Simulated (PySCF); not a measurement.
Gas-phase reaction: 4 ZnCH3 + 2 C4H10 (n-butane) = 4 ZnH2 + 3 C4H8 (1-butene)

Computed with PySCF and rigid-rotor harmonic-oscillator thermochemistry at 1 bar. † marks an energy on the PBE0/def2-TZVP geometry and frequencies; other levels use their own. 6-31G* has spherical d functions here. Open shells (unrestricted): ZnCH3 (multiplicity 2); the rest are closed-shell singlets. Zn: all electrons, no relativistic terms. ZnCH3, ZnH2: computed as isolated molecules; such fragments, hydroxides, amides, oligomers or adducts are transient or little studied in the gas.

M06-2X/def2-TZVP† gives ΔH°(298 K) = 104 kJ.

Task: What do PBE0/def2-SVP†, r2SCAN/def2-TZVP†, HF/6-31G* give?

Result: PBE0/def2-SVP†: 70 kJ; r2SCAN/def2-TZVP†: 44 kJ; HF/6-31G*: 212 kJ. For scale, ΔH°(298 K) is 104 kJ at this level, -9 kJ at ωB97M-V/def2-TZVP†, and runs from -468 to 212 kJ over the 18 levels computed.
